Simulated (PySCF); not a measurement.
Series: lone-pair M6O8 cages. Gas-phase values, no solvent. Each species was relaxed from one start; no search for lower structures was made at this level. In the def2 sets, heavy atoms carry core potentials. Strings in code marks are SMILES.

Level of theory: CAM-B3LYP-D3(BJ)/def2-SVP // PBE0-D3(BJ)/def2-SVP (PySCF 2.14.0). Delta-SCF ions had no search for a lower state. 

```csv
species,vertical ionisation energy (Delta-SCF) (eV),HOMO (eV)
Sn6O4(OH)4,7.93,-7.42
Sn6O4(OCH3)4,7.94,-7.49
Pb6O4(OH)4,7.72,-7.31
[Bi6O8]2+,[?],[?]
```

Task: Complete the blanks.

Result: 
- [Bi6O8]2+, vertical ionisation energy (Delta-SCF) (eV): 16.56
- [Bi6O8]2+, HOMO (eV): -16.07
